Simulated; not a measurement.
Species: difluoro(methoxy)borane, CH₃BF₂O (charge 0, singlet). 
Structure (B3LYP-D3(BJ)/def2-TZVP minimum search):
SMILES: COB(F)F
```xyz
8

B      0.5203     0.0419    -0.1057
F      0.6107    -1.2756    -0.2944
F      1.6246     0.7613    -0.2492
O     -0.6252     0.6558     0.2181
C     -1.8617    -0.0378     0.3927
H     -2.2224     0.1546     1.4024
H     -2.5803     0.3556    -0.3254
H     -1.7443    -1.1109     0.2434
```
Charge 0, spin multiplicity 1.

Basis-set convergence of Hartree-Fock and MP2 correlation energies (hartree) with the program. Correlated levels leave the core frozen unless marked. Spin-orbit coupling is left out. No relativistic terms.

```csv
basis,functions,E(HF),"E(corr, MP2)"
aug-cc-pVDZ,142,-338.25035,-0.82451
aug-cc-pVTZ,299,___,___
```

Q: Complete the blanks.

A: 
- aug-cc-pVTZ, E(HF): -338.35494
- aug-cc-pVTZ, E(corr, MP2): -1.02140
